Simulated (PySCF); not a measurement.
Species: tetramethoxymethane, C₅H₁₂O₄.
Atom-mapped SMILES: `[CH3:1][O:2][C:3]([O:4][CH3:5])([O:6][CH3:7])[O:8][CH3:9]` (hydrogens: H10, H11, H12 on C1; H13, H14, H15 on C5; H16, H17, H18 on C7; H19, H20, H21 on C9)

The same species was optimised twice, with GFN2-xTB and with PBE0-D3(BJ)/def2-SVP (PySCF), and the same property calculations (PySCF, gas phase) were run on both structures.

| coordinate | GFN2-xTB | PBE0-D3(BJ)/def2-SVP | change |
| --- | --- | --- | --- |
| O4–C5 (Å) | 1.421 | 1.408 | -0.013 |
| C1–O2 (Å) | 1.421 | 1.408 | -0.013 |
| O8–C9 (Å) | 1.420 | 1.407 | -0.013 |
| O6–C7 (Å) | 1.421 | 1.408 | -0.013 |
| O2–C3 (Å) | 1.387 | 1.378 | -0.009 |
| C3–O4 (Å) | 1.387 | 1.378 | -0.009 |
| C3–O6 (Å) | 1.387 | 1.378 | -0.009 |
| C3–O8 (Å) | 1.387 | 1.378 | -0.009 |
| C3–O6–C7 (°) | 115.1 | 115.9 | +0.8 |
| C3–O4–C5 (°) | 115.2 | 115.9 | +0.7 |
| C1–O2–C3 (°) | 115.1 | 115.8 | +0.7 |
| C3–O8–C9 (°) | 115.2 | 115.9 | +0.7 |
| O4–C3–O8 (°) | 112.4 | 112.7 | +0.3 |
| O2–C3–O6 (°) | 112.5 | 112.7 | +0.2 |
| O4–C3–O6 (°) | 108.0 | 107.9 | -0.1 |
| O2–C3–O8 (°) | 108.1 | 107.9 | -0.2 |
| C1–O2–C3–O4 (°) | -54 | -54 | 0 |
| O2–C3–O4–C5 (°) | 176 | 175 | -1 |
| O2–C3–O6–C7 (°) | 65 | 65 | 0 |
| O2–C3–O8–C9 (°) | 55 | 53 | -2 |

Rotational constants: A = 1712, B = 1467, C = 1465 MHz (GFN2-xTB) against A = 1703, B = 1482, C = 1479 MHz (PBE0-D3(BJ)/def2-SVP). Point groups within 0.08 Å: S4 and S4. Atoms that the bonding makes alike are paired by their places after alignment.

On the GFN2-xTB structure: HOMO (eV) -7.92 [PBE0/pcSseg-1]; LUMO (eV) 1.75 [PBE0/pcSseg-1]; GIAO shielding of C1/C5/C7/C9 (mean) (ppm) 134.0 [PBE0/pcSseg-1]; GIAO shielding of O2/O4/O6/O8 (mean) (ppm) 263.3 [PBE0/pcSseg-1]; GIAO shielding of C3 (ppm) 59.9 [PBE0/pcSseg-1].

Q: What do these properties become on the PBE0-D3(BJ)/def2-SVP structure?

A: 
```
                                    property          level  on GFN2-xTB  on PBE0-D3(BJ)/def2-SVP  change
                                   HOMO (eV)  PBE0/pcSseg-1        -7.92                    -7.92    0.00
                                   LUMO (eV)  PBE0/pcSseg-1         1.75                     1.73   -0.02
energy, GFN2-xTB geometry as zero (kcal/mol)  PBE0/pcSseg-1          0.0                      0.0     0.0
  GIAO shielding of C1/C5/C7/C9 (mean) (ppm)  PBE0/pcSseg-1        134.0                    134.2    +0.2
  GIAO shielding of O2/O4/O6/O8 (mean) (ppm)  PBE0/pcSseg-1        263.3                    268.0    +4.7
                  GIAO shielding of C3 (ppm)  PBE0/pcSseg-1         59.9                     62.9    +3.0
```

The heavy atoms differ by 0.018 Å rms after alignment (one structure mirrored). Among bonds between heavy atoms C1–O2, O4–C5, O6–C7 and O8–C9 change most and about equally (-0.013 Å). Changes are differences of the printed values. Neither structure is proved a minimum here.

Conformer computed: `[CH3:1][O:2][C:3]([O:4][CH3:5])([O:6][CH3:7])[O:8][CH3:9]`: C1–O2–C3–O4 -54°, O2–C3–O4–C5 175°, O2–C3–O6–C7 65°, O2–C3–O8–C9 53°.

Wall-clock times with 21 atoms in the input: PBE0/pcSseg-1 NMR shielding (2 runs), 27 to 32 s each; PBE0-D3(BJ)/def2-SVP geometry optimisation, 2.5 min. They ran on one thread (processor not recorded). The times give a sense of scale, and aren't a controlled comparison.
